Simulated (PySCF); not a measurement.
## `CC(CC(=C)C)C`, C₇H₁₄

Molfile (atoms numbered from 1):
```
C7H14
     RDKit          3D

 21 20  0  0  0  0  0  0  0  0999 V2000
    1.3977    2.0319   -0.1401 C   0  0  0  0  0  0  0  0  0  0  0  0
    1.1701    0.7270    0.0519 C   0  0  0  0  0  0  0  0  0  0  0  0
    2.0726   -0.3260   -0.5205 C   0  0  0  0  0  0  0  0  0  0  0  0
   -0.0019    0.2410    0.8614 C   0  0  0  0  0  0  0  0  0  0  0  0
   -1.0068   -0.6318    0.0945 C   0  0  0  0  0  0  0  0  0  0  0  0
   -2.1054   -1.1212    1.0304 C   0  0  0  0  0  0  0  0  0  0  0  0
   -1.5874    0.1051   -1.1056 C   0  0  0  0  0  0  0  0  0  0  0  0
    0.7345    2.7943    0.2787 H   0  0  0  0  0  0  0  0  0  0  0  0
    2.2567    2.3820   -0.7199 H   0  0  0  0  0  0  0  0  0  0  0  0
    1.5371   -0.9625   -1.2447 H   0  0  0  0  0  0  0  0  0  0  0  0
    2.9380    0.1150   -1.0343 H   0  0  0  0  0  0  0  0  0  0  0  0
    2.4436   -0.9983    0.2717 H   0  0  0  0  0  0  0  0  0  0  0  0
   -0.5368    1.1077    1.2860 H   0  0  0  0  0  0  0  0  0  0  0  0
    0.3793   -0.3441    1.7192 H   0  0  0  0  0  0  0  0  0  0  0  0
   -0.4677   -1.5220   -0.2789 H   0  0  0  0  0  0  0  0  0  0  0  0
   -1.6902   -1.6831    1.8818 H   0  0  0  0  0  0  0  0  0  0  0  0
   -2.8152   -1.7797    0.5058 H   0  0  0  0  0  0  0  0  0  0  0  0
   -2.6788   -0.2724    1.4394 H   0  0  0  0  0  0  0  0  0  0  0  0
   -2.2841   -0.5357   -1.6681 H   0  0  0  0  0  0  0  0  0  0  0  0
   -2.1437    1.0005   -0.7804 H   0  0  0  0  0  0  0  0  0  0  0  0
   -0.7996    0.4429   -1.7960 H   0  0  0  0  0  0  0  0  0  0  0  0
  1  2  2  0
  2  3  1  0
  2  4  1  0
  4  5  1  0
  5  6  1  0
  5  7  1  0
  1  8  1  0
  1  9  1  0
  3 10  1  0
  3 11  1  0
  3 12  1  0
  4 13  1  0
  4 14  1  0
  5 15  1  0
  6 16  1  0
  6 17  1  0
  6 18  1  0
  7 19  1  0
  7 20  1  0
  7 21  1  0
M  END
```

Theory: quadratic response CAM-B3LYP/aug-cc-pVDZ first hyperpolarisability, Taylor convention, gas phase in PySCF. Geometry: PBE0-D3(BJ)/def2-SVP.

(1) Give the tensor of the second harmonic β(−2ω;ω,ω) at 1064 nm in the axes of these coordinates.

Results:

(1) In au, Taylor convention; rows are the first index (the induced dipole):
```
      xx     yy     zz     xy     xz     yz
x   -1.2   -2.7   +3.4  -33.4   +8.9  +12.7
y  -35.3  -53.0   -7.1   -4.3  +12.2  -26.1
z   +9.2  -25.2  -27.4  +13.3   +3.5   -5.8
```
Norm of βᵢ = ⅓ Σⱼ (βᵢⱼⱼ + βⱼᵢⱼ + βⱼⱼᵢ): 103.2 au, hyper-Rayleigh value 42.6 au.

Cost: the PySCF run behind this (21 atoms in its input) took 33 s (wall time) on one thread of AMD EPYC 9R45, with a peak memory of 1.2 GiB. The host was shared with other jobs, which can slow a run.
